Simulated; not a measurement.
`C[O][Ag-][P+](C)(C)C`, one more setting.

```yaml
crystal:
  periodic: [false, false, false]
  atoms:
    - {symbol: C, position_ang: [3.928041, -0.723965, 1.545115]}
    - {symbol: O, position_ang: [2.800175, -1.464897, 1.243120]}
    - {symbol: Ag, position_ang: [1.115396, -0.695527, 0.510942]}
    - {symbol: P, position_ang: [-0.876850, 0.064735, -0.333485]}
    - {symbol: C, position_ang: [-0.909282, 0.359403, -2.128714]}
    - {symbol: C, position_ang: [-2.305139, -1.032299, -0.073741]}
    - {symbol: C, position_ang: [-1.447759, 1.650829, 0.350753]}
    - {symbol: H, position_ang: [4.363877, -0.201182, 0.674334]}
    - {symbol: H, position_ang: [3.760603, 0.046750, 2.319390]}
    - {symbol: H, position_ang: [4.718877, -1.386090, 1.934906]}
    - {symbol: H, position_ang: [-0.676879, -0.568847, -2.652781]}
    - {symbol: H, position_ang: [-1.887362, 0.723374, -2.453445]}
    - {symbol: H, position_ang: [-0.145872, 1.094017, -2.389160]}
    - {symbol: H, position_ang: [-3.216284, -0.603110, -0.498091]}
    - {symbol: H, position_ang: [-2.110441, -1.998921, -0.540725]}
    - {symbol: H, position_ang: [-2.447063, -1.196135, 0.995477]}
    - {symbol: H, position_ang: [-0.698036, 2.419835, 0.158796]}
    - {symbol: H, position_ang: [-1.567110, 1.557693, 1.431161]}
    - {symbol: H, position_ang: [-2.398901, 1.954328, -0.093870]}
basis:
  gaussian: {orbitals: def2-mTZVPP}
hamiltonian: {xc: {name: PBE}}
output: {forces: true}
```

```sh
$ dft run in.yaml --threads 4 --pin off --events-out ev --progress --plain --max-ram 66560MiB --backend cpu
```

It prints (some lines left out):

```
Functional definition: PBE
2183 factors; their error is unknown
mean field evaluation 1: about -19645.0145 eV, gradient 1.1e2 eV
mean field evaluation 2: about -19446.0013 eV, gradient 2.4e2 eV
mean field evaluation 4: about -19668.6907 eV, gradient 2.4e1 eV
mean field evaluation 8: about -19670.3376 eV, gradient 4.0e-1 eV
mean field evaluation 16: about -19670.3053 eV, gradient 1.1e-2 eV
mean field -19670.30527460 eV, -722.8703858299 hartree, gradient 1.4e-5 eV, S^2 0.000000; 0 other end points of the search recorded, 0 dependent functions left out
reference -19670.30533903 eV, -722.8703881976 hartree; 39, 39 occupied and 181, 181 virtual orbitals, 2183 factors
Total energy: -19670.30533903 eV, -722.8703881976 hartree
Atom 0 at     3.928041    -0.723965     1.545115 Å, force     0.362257     0.371832     0.078622 eV/Å
Atom 1 at     2.800175    -1.464897     1.243120 Å, force    -0.390948    -0.576354    -0.057382 eV/Å
Atom 2 at     1.115396    -0.695527     0.510942 Å, force     0.010508     0.050270    -0.003906 eV/Å
Atom 3 at    -0.876850     0.064735    -0.333485 Å, force     0.344877    -0.159668     0.155362 eV/Å
Atom 4 at    -0.909282     0.359403    -2.128714 Å, force    -0.020569     0.041238    -0.198337 eV/Å
Atom 5 at    -2.305139    -1.032299    -0.073741 Å, force    -0.170168    -0.109546     0.020383 eV/Å
Atom 6 at    -1.447759     1.650829     0.350753 Å, force    -0.065732     0.171687     0.067261 eV/Å
Atom 7 at     4.363877    -0.201182     0.674334 Å, force     0.112207     0.108537    -0.188417 eV/Å
Atom 8 at     3.760603     0.046750     2.319390 Å, force    -0.021954     0.163790     0.180281 eV/Å
Atom 9 at     4.718877    -1.386090     1.934906 Å, force     0.169069    -0.186907     0.090281 eV/Å
Atom 10 at    -0.676879    -0.568847    -2.652781 Å, force     0.058954    -0.218839    -0.143478 eV/Å
Atom 11 at    -1.887362     0.723374    -2.453445 Å, force    -0.235685     0.092100    -0.098206 eV/Å
Atom 12 at    -0.145872     1.094017    -2.389160 Å, force     0.185640     0.176437    -0.083116 eV/Å
Atom 13 at    -3.216284    -0.603110    -0.498091 Å, force    -0.234482     0.088510    -0.098897 eV/Å
Atom 14 at    -2.110441    -1.998921    -0.540725 Å, force     0.031748    -0.244795    -0.107962 eV/Å
Atom 15 at    -2.447063    -1.196135     0.995477 Å, force    -0.047671    -0.052729     0.259241 eV/Å
Atom 16 at    -0.698036     2.419835     0.158796 Å, force     0.175261     0.202033    -0.035135 eV/Å
Atom 17 at    -1.567110     1.557693     1.431161 Å, force    -0.030804    -0.005561     0.266096 eV/Å
Atom 18 at    -2.398901     1.954328    -0.093870 Å, force    -0.232507     0.087964    -0.102690 eV/Å
Dipole moment:    -1.407942     0.661670    -0.612635 e Å
```

Run time 3.1 s (4 threads of an AMD EPYC 7R13 on a shared host); peak host memory 0.86 GiB.
